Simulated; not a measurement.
Reactions of Cl2GaGeH3, SMILES `[Cl][Ga]([Cl])[GeH3]`.

Program: an electronic-structure code. Geometries: PBE0-D4/def2-TZVP. ΔE: electronic, gas phase. CBS: MP2 limit from def2 TZ/QZ plus the TZ coupled-cluster correction, frozen cores. This one scheme is used for every species, atoms too. For atomizations the MP2-based limit and the directly extrapolated one differ by several kJ/mol either way, and by 10 to 25 for some Ge, Se and Sn compounds, so smaller differences from it don't rank the levels. Functionals use def2-TZVPP. Open shells (•) are unrestricted, without spin–orbit coupling. Spin–orbit coupling would lower the free atoms: a little for Cl; clearly for Ga, Ge. For Br, Ga, Ge, Se outer-core shells are correlated without core-valence functions, so the limit isn't a true one: a few kJ/mol of doubt a bond, and 10 to 20 or more in all where bonds break to atoms. Scalar relativity is left out up to krypton. Each species was taken in one conformer, which may not be the lowest.

```
                                                                      reaction  PBE-D4 (eV)  r2SCAN-D4 (eV)  CCSD(T)/CBS(def2) (eV)
            `[Cl][Ga]([Cl])[GeH3]` + `O=CO` → `O=C[O][GeH3]` + `[Cl][GaH][Cl]`         0.30            0.18                    0.17
                             `[Cl][Ga]([Cl])[GeH3]` → 2 Cl• + Ga• + Ge• + 3 H•        18.97           19.30                   19.21
                         `[Cl][Ga]([Cl])[GeH3]` + H₂ → `[Cl][GaH][GeH3]` + HCl         1.11            1.17                    1.12
           `[Cl][Ga]([Cl])[GeH3]` + `C[SeH]` → `C[Se][GeH3]` + `[Cl][GaH][Cl]`        -0.02           -0.08                   -0.08
 `[Cl][Ga]([Cl])[GeH3]` + `N=C(N)F` → `[NH2][Ga]([Cl])[Cl]` + `N=[C](F)[GeH3]`         0.51            0.44                    0.21
                    `[Cl][Ga]([Cl])[GeH3]` + HBr → `[Cl][Ga]([Cl])[Br]` + GeH₄        -0.59           -0.71                   -0.69
`[Cl][Ga]([Cl])[GeH3]` + `O[SiH](F)F` → `F[SiH](F)[O][GeH3]` + `[Cl][GaH][Cl]`         0.25            0.12                    0.10
```

Largest T1 diagnostic: 0.016, for `O=CO`.

Wall times of runs on species here (2 to 9 atoms): PBE-D4/def2-TZVPP single point (17 runs), 0.1 to 4.7 s each; PBE0-D4/def2-TZVPP single point (17 runs), 0.05 to 8 s each; r2SCAN-D4/def2-TZVPP single point (17 runs), 0.2 to 13 s each; PBE0-D4/def2-TZVP relaxation (17 runs), 0.15 to 95 s each; CCSD(T)/def2-TZVPP single point (17 runs), 0.1 s to 6.3 min each; PBE0-D4/def2-TZVP vibrational analysis (17 runs), 0.15 s to 3.6 min each. They ran on 2 to 4 threads of various AMD EPYC, Arm Neoverse and Intel Xeon processors (where recorded). Some hosts were shared, and the program was a development build.
